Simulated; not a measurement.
Values are calculated unless marked as measured or tabulated.
Removal energies from the radium ion Ra12+, [Xe] 4f14 5d8, by Delta-SCF beside the eigenvalue of the level emptied. Level of theory: scalar-relativistic Kohn-Sham, LDA (Slater exchange, Perdew-Wang correlation), spin-polarised, spherical densities, finite nucleus; Fermi nuclear charge, rms radius of each element as measured or else 0.836 A^(1/3) + 0.57 fm (a radial shooting solver on a logarithmic mesh with Libxc functionals). Open shells are filled with parallel spins first.

removed from         final configuration  Delta-SCF (eV)  -eigenvalue (eV)
5d                         [Xe] 4f14 5d7          253.92            242.56
5p            [Kr] 4d10 4f14 5s2 5p5 5d8          350.23            337.62
5s            [Kr] 4d10 4f14 5s1 5p6 5d8          436.39            422.69
4f                         [Xe] 4f13 5d8          481.60            459.52

Cost: 5 timed runs behind this took 0.41 to 0.44 s of wall time each (median 0.41 s), on one thread (processor not recorded).
